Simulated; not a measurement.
The numbers below are computed, except where a source is named.
Pu, configuration [Rn] 5f6 7p2 (not the ground configuration).

Code: a radial shooting solver on a logarithmic mesh with Libxc functionals. Model: Dirac Kohn-Sham, LDA (Slater exchange, Perdew-Zunger correlation), spin-unpolarised, spherical densities, finite nucleus; open shells are shared between the two j in proportion to 2j + 1; Fermi nuclear charge, rms radius 5.8948 fm.

Energy parts (eV):
total: -806947.10
kinetic: 997957.42
electron-nucleus: -2091935.71
Hartree: 300181.24
exchange-correlation: -13150.05

Orbitals (lengths in bohr, moments of r in powers of bohr; r(max) is where P^2 peaks):
1s1/2: occ. 2; eigenvalue (eV) -121783.2; r(max) 0.007824
2s1/2: occ. 2; eigenvalue (eV) -22935.80; r(max) 0.04703
2p1/2: occ. 2; eigenvalue (eV) -22166.28; r(max) 0.03332
2p3/2: occ. 4; eigenvalue (eV) -17909.88; r(max) 0.04252
3s1/2: occ. 2; eigenvalue (eV) -5830.456; r(max) 0.1328
3p1/2: occ. 2; eigenvalue (eV) -5472.918; r(max) 0.1227
3p3/2: occ. 4; eigenvalue (eV) -4486.825; r(max) 0.1409
3d3/2: occ. 4; eigenvalue (eV) -3912.126; r(max) 0.1081
3d5/2: occ. 6; eigenvalue (eV) -3714.228; r(max) 0.1129
4s1/2: occ. 2; eigenvalue (eV) -1503.828; r(max) 0.2953
4p1/2: occ. 2; eigenvalue (eV) -1340.414; r(max) 0.2907
4p3/2: occ. 4; eigenvalue (eV) -1080.271; r(max) 0.3260
4d3/2: occ. 4; eigenvalue (eV) -817.8340; r(max) 0.3133
4d5/2: occ. 6; eigenvalue (eV) -770.2851; r(max) 0.3233
4f5/2: occ. 6; eigenvalue (eV) -424.6363; r(max) 0.2732
4f7/2: occ. 8; eigenvalue (eV) -412.0105; r(max) 0.2776
5s1/2: occ. 2; eigenvalue (eV) -337.9434; r(max) 0.6094
5p1/2: occ. 2; eigenvalue (eV) -273.0632; r(max) 0.6252
5p3/2: occ. 4; eigenvalue (eV) -209.4697; r(max) 0.6979
5d3/2: occ. 4; eigenvalue (eV) -113.9367; r(max) 0.7502
5d5/2: occ. 6; eigenvalue (eV) -104.4898; r(max) 0.7740
5f5/2: occ. 2.57143; eigenvalue (eV) -5.3928; r(max) 0.9846
5f7/2: occ. 3.42857; eigenvalue (eV) -4.3669; r(max) 1.006
6s1/2: occ. 2; eigenvalue (eV) -51.7160; r(max) 1.295
6p1/2: occ. 2; eigenvalue (eV) -32.9787; r(max) 1.413
6p3/2: occ. 4; eigenvalue (eV) -22.9962; r(max) 1.620
7p1/2: occ. 0.666667; eigenvalue (eV) -2.8220; r(max) 4.239
7p3/2: occ. 1.33333; eigenvalue (eV) -2.0906; r(max) 4.998

The highest occupied level is 7p3/2 at -2.091 eV. The density falls to 0.001 e/bohr^3 at r = 5.67 bohr.

Time and hardware: the run behind this needed 0.2 s (wall time) on one thread (processor not recorded).
